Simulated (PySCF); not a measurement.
**SMILES [CH3][Ru]([CH3])(<-[C-]#[O+])(<-[C-]#[O+])(<-[C-]#[O+])<-[C-]#[O+], C₆H₆O₄Ru: shieldings with and without spin–orbit coupling**

Geometry (Å), atoms numbered from 1 in this order:
```xyz
17

Ru   -0.4068    0.0043   -0.4084
C    -0.3475   -0.0274    1.7818
H    -1.2282   -0.5270    2.2104
H    -0.3084    0.9890    2.1985
H     0.5552   -0.5596    2.1118
C    -0.2481   -0.0008   -2.3398
O    -0.1156   -0.0075   -3.4720
C     1.7815    0.0081   -0.3075
H     2.2284    0.5996   -1.1194
H     2.1910   -1.0095   -0.3785
H     2.0977    0.4344    0.6544
C    -2.3416    0.0353   -0.2971
O    -3.4768    0.0604   -0.1971
C    -0.1665    1.9061   -0.1978
O     0.0365    3.0091   -0.0085
C    -0.2262   -1.9044   -0.1845
O    -0.0532   -3.0108    0.0140
```

[PySCF 2.14 with density-fitted X2C routines: GIAO shieldings; PBE0/pcSseg-1 (x2c-TZVPall-2c with s functions decontracted on Ru), no solvent, finite nuclei, PBE0-D3(BJ)/def2-SVP geometry]

Equivalent atoms are averaged.

Isotropic shieldings, scalar-relativistic X2C:
| atoms | σ (ppm) |
| --- | --- |
| Ru1 | 385 |
| O7/O13 | -74.3 |
| O15/O17 | -83.2 |
| C2/C8 | 193.4 |
| C6/C12 | -27.4 |
| C14/C16 | -37.2 |
| H3/H4/H5/H9/H10/H11 | 31.41 |

Task: What does spin–orbit coupling add to each value?

Result: 
```json
{"atoms": "Ru1", "place against the nearest atom past Zn": "itself", "spin change": "+552", "σ, full (ppm)": "937"}
{"atoms": "O7/O13", "place against the nearest atom past Zn": "2 bonds away", "spin change": "+0.5", "σ, full (ppm)": "-73.8"}
{"atoms": "O15/O17", "place against the nearest atom past Zn": "2 bonds away", "spin change": "+1.2", "σ, full (ppm)": "-82.0"}
{"atoms": "C2/C8", "place against the nearest atom past Zn": "bonded", "spin change": "+8.7", "σ, full (ppm)": "202.0"}
{"atoms": "C6/C12", "place against the nearest atom past Zn": "bonded", "spin change": "+10.4", "σ, full (ppm)": "-17.0"}
{"atoms": "C14/C16", "place against the nearest atom past Zn": "bonded", "spin change": "+10.6", "σ, full (ppm)": "-26.5"}
{"atoms": "H3/H4/H5/H9/H10/H11", "place against the nearest atom past Zn": "2 bonds away", "spin change": "-0.12", "σ, full (ppm)": "31.29"}
```

Spin change: spin–orbit X2C less spin-free X2C; at a heavy nucleus it also holds the spin-dependent field terms, which shield all compounds of the element alike (a few ppm at F already). Among H and C the largest spin change is at C14/C16 (bonded): shielded by 10.6 ppm, so its chemical shift falls against a spin-free estimate.

Task: How much does spin–orbit coupling lower the total energy, and what happens to the HOMO–LUMO gap?

Result: With screened-nuclear spin–orbit coupling the energy falls by 9.7 eV, nearly all of it in the cores of the heavy atoms; the gap goes from 6.55 to 6.53 eV.

Timing: of two timed runs behind this (inputs of 17 atoms), the shorter took 3.1 min of wall time and the longer 12 min, on one thread of Arm Neoverse V1. The hosts were shared with other jobs.
